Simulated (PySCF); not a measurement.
# Ds⁷⁵⁺: ionisation energy

Ds⁷⁵⁺ [Ar] 3d10 4s2 4p5 [4p1/2^2 4p3/2^3, M_J = 3/2] → Ds⁷⁶⁺ [Ar] 3d10 4s2 4p4 [4p1/2^2 4p3/2^2, M_J = 2], as a difference of total energies. All numbers are calculated (PySCF 2.14, the two-component X2C-1e Hamiltonian, in an even-tempered Gaussian basis (15 s from 16 bohr⁻², ratio 2.8; 14 p from 21 bohr⁻², ratio 2.8; 9 d from 38 bohr⁻², ratio 2.8; 4 f from 90 bohr⁻², ratio 3)). Correlated levels: [Ne] frozen; the 70 highest virtual spinors dropped. "Screened" scales the spin-orbit matrix elements by Boettger's factors to mimic the two-electron term; Breit and QED terms are absent.

```csv
method,ionisation energy (eV)
GHF (screened spin-orbit),6071.4
GMP2 (screened spin-orbit),6072.8
```

Breit and QED terms and the two-electron picture change are absent.

The labels give the starting determinants; with spin-orbit coupling the two ends relaxed to ⟨J²⟩ = 3.75, ⟨L²⟩ = 2.45, ⟨S²⟩ = 1.20 and ⟨J²⟩ = 6.00, ⟨L²⟩ = 3.69, ⟨S²⟩ = 1.72.

For comparison: 6080 ± 100 eV (theoretical estimate listed by NIST; NIST Atomic Spectra Database, ionization energies).
